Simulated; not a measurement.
The same path of CH₄NNaSi (8 atoms, charge 0, multiplicity 1) was run twice with different band settings. The coordinate that changes most is the dihedral N1–C2–Si3–H7.

All numbers below come from an electronic-structure code, RKS PBE/def2-SVP.

Relaxed end points:

```xyz
8
Properties=species:S:1:pos:R:3
N -0.887 1.761 0.091
C -0.056 0.919 -0.422
Si 0.458 -0.824 0.199
Na -0.790 -2.829 -1.267
H -1.245 1.385 0.994
H 0.392 1.229 -1.402
H 1.978 -0.849 0.115
H 0.151 -0.793 1.691
```

```xyz
8
Properties=species:S:1:pos:R:3
N -0.210 1.917 -0.424
C -0.640 0.786 0.022
Si 0.313 -0.857 0.309
Na -0.201 -2.693 -1.715
H 0.819 1.858 -0.573
H -1.743 0.739 0.218
H 1.765 -0.422 0.468
H -0.105 -1.328 1.695
```

Common settings: movable images 9; climbing image yes; spring 5.0 eV/Å²; optimiser quadratic models (default); start path through a guess of the saddle point; iteration limit 60; end points relaxed.

| run | force threshold |
| --- | --- |
| 1 | 0.05 eV/Å |
| 2 | 0.5 eV/Å |

(1) What does each run give, and how far can it be trusted?

## Answers

(1) Run 1: converged after 9 iterations, highest image 0.133 eV above the first end. A vibrational analysis at the climbing image gives one clearly imaginary mode, 132i cm⁻¹: a first-order saddle point.
Run 2: converged after 6 iterations, highest image 0.151 eV above the first end. The threshold of 0.5 eV/Å is loose, so the images may lie well off the minimum-energy path. The order of the stationary point at the top wasn't checked.

Wall time of the runs: PBE/def2-SVP relaxation (2 runs, 8 atoms), 36 to 38 s each; PBE/def2-SVP vibrational analysis, 55 s; PBE/def2-SVP path search (2 runs, 8 atoms), 2 to 2.9 min each. They ran on one thread of Intel Xeon Platinum 8488C (Sapphire Rapids). The times give a sense of scale, and aren't a controlled comparison. The hosts were shared with other jobs. The program was a development build.
